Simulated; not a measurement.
Reaction (silylene formation by 1,1-elimination): `CO[Si@H](Cl)[Si@H](O)Cl` → `CO[SiH](O)Cl` + `[SiH]Cl`

Computed with an electronic-structure code on PBE0-D4/def2-TZVP structures; ΔE is electronic, products minus reactants. CCSD(T)/CBS adds triple-zeta CCSD(T) − MP2 to the extrapolated MP2 energy (def2 sets, frozen cores). This one scheme is used for every species. Functionals use def2-TZVPP. Each species was taken in one conformer, which may not be the lowest.

CCSD(T)/CBS gives +1.79 eV.

Task: Another level gave +1.75 eV. Which?
A. r2SCAN/def2-TZVPP
B. B2PLYP/def2-TZVPP
C. SCS-MP2/def2-TZVPP
D. MP2/def2-TZVPP

Result: C. SCS-MP2/def2-TZVPP 1.75, r2SCAN 1.94, B2PLYP 1.68, MP2/def2-TZVPP 1.87 eV.

Largest T1 diagnostic among the species: 0.013.

From PBE to PBE0 (25 % exact exchange), in def2-TZVPP and without D4, ΔE moves by +0.08 eV. The D4 term adds +0.20 eV with B3LYP and +0.12 eV with PBE0; it sums over pairs of atoms, weighted by their polarisabilities, and B3LYP, whose exchange is more repulsive, gets the larger term.

B3LYP here is the variant with VWN-RPA as its local correlation; programs differ in this.

CCSD(T)/CBS has its own doubt, a few kJ/mol and more with outer-core shells, so smaller differences from it don't rank the levels.

Wall-clock times of runs on species here (3 to 13 atoms): CCSD(T)/def2-TZVPP single point (3 runs), 2.2 to 16 s each on 2 threads, plus one NVIDIA H100 GPU for 2 of the runs; PBE0-D4/def2-TZVP relaxation (3 runs), 5.5 to 85 s each on 2 threads, plus one NVIDIA H100 GPU for 2 of the runs. The processor was AMD EPYC 7R13 (where recorded). Some hosts and some GPUs were shared, and the program was a development build.
